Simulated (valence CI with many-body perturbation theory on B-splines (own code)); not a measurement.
Energy levels of Bh⁶⁵⁺

Calculated by valence CI with perturbative core correlation (CI+MBPT): six valence electrons over a frozen Dirac-Fock core [Kr], radial functions for each j: 7 s, 7 p, 8 d, 6 f, 4 g, 1 h, with the one-electron correlation potential Σ1, the two-electron term Σ2, the three-electron term Σ3, Breit, model QED; selected CI, second order for the rest, scaled by the run's own slope (own B-spline code, finite nucleus).

No measured spectrum was set against this ion. As an estimate, large intervals hold to a few tenths of a per cent, small ones and those within an open d or f shell to about a per cent. Among the levels kept, up to 560 cm⁻¹ of a level comes from second order outside the variational space, and about a tenth of that is noise between levels of different J, which matters for small intervals. The list stops below the first excitations out of the core. Only levels of the ground parity were solved; by the run's estimate the other parity begins above the list, which can be wrong where configurations are misplaced.

Levels 1 to 15 of 15, with energies above the lowest level, (4d3/2^4 4d5/2^2) J=4. "Leading %" is the weight of the configuration and term that name the level; weights of strongly mixed levels are sums over their largest components and can fall short, and the name can then belong to a minority configuration. In the jj column 3d3/2^4 stands for four electrons in 3d with j = 3/2. Lifetimes count E1, E2, E3, M1 and M2 decay at the calculated energies, and are blank where another channel may lead or the interval is too uncertain; long ones can be off by a factor of two.

| No. | Configuration | Term | J | E (cm⁻¹) | Leading % | Lifetime | Leading jj | Second component |
| --- | --- | --- | --- | --- | --- | --- | --- | --- |
| 1 | 4d6 | 3F | 4 | 0 | 43 |  | 4d3/2^4 4d5/2^2 (99 %) | 23 % 4d6 5D |
| 2 | 4d6 | 3P | 2 | 41673 | 35 | 68.8 s | 4d3/2^4 4d5/2^2 (99 %) | 23 % 4d6 3D |
| 3 | 4d6 | 3P | 0 | 148820 | 59 | 156 ms | 4d3/2^4 4d5/2^2 (98 %) | 31 % 4d6 1S |
| 4 | 4d6 | 5D | 3 | 955300 | 52 | 47.0 ns | 4d3/2^3 4d5/2^3 (99 %) | 30 % 4d6 3F |
| 5 | 4d6 | 5D | 4 | 957250 | 47 | 54.4 ns | 4d3/2^3 4d5/2^3 (99 %) | 23 % 4d6 3H |
| 6 | 4d6 | 5D | 1 | 981580 | 39 | 40.0 ns | 4d3/2^3 4d5/2^3 (99 %) | 32 % 4d6 3P |
| 7 | 4d6 | 3G | 5 | 1001300 | 63 | 248 ns | 4d3/2^3 4d5/2^3 (100 %) | 37 % 4d6 3H |
| 8 | 4d6 | 3H | 6 | 1004300 | 62 | 249 μs | 4d3/2^3 4d5/2^3 (100 %) | 38 % 4d6 1I |
| 9 | 4d6 | 3F | 2 | 1037700 | 46 | 87.4 ns | 4d3/2^3 4d5/2^3 (99 %) | 28 % 4d6 3P |
| 10 | 4d6 | 3D | 3 | 1047300 | 34 | 155 ns | 4d3/2^3 4d5/2^3 (99 %) | 24 % 4d6 3G |
| 11 | 4d6 | 3P | 0 | 1085900 | 52 |  | 4d3/2^3 4d5/2^3 (98 %) | 42 % 4d6 1S |
| 12 | 4d6 | 3P | 1 | 1120400 | 76 | 110 ns | 4d3/2^3 4d5/2^3 (99 %) | 19 % 4d6 3D |
| 13 | 4d6 | 1G | 4 | 1123500 | 51 | 3.84 μs | 4d3/2^3 4d5/2^3 (99 %) | 25 % 4d6 3F |
| 14 | 4d6 | 3F | 3 | 1127800 | 59 | 246 ns | 4d3/2^3 4d5/2^3 (99 %) | 36 % 4d6 1F |
| 15 | 4d6 | 1D | 2 | 1130300 | 32 | 751 ns | 4d3/2^3 4d5/2^3 (98 %) | 25 % 4d6 3P |

The ionisation energy to 4d5 2D_5/2 of the next ion comes out as 4577.8 eV (NIST: 4580 ± 30 eV (theoretical)). All 15 levels together are meant to be complete up to 1914500 cm⁻¹.

The run behind this needed 15 min on one thread of Intel Xeon at 2.3 GHz. The host was shared with other jobs, which can slow a run.
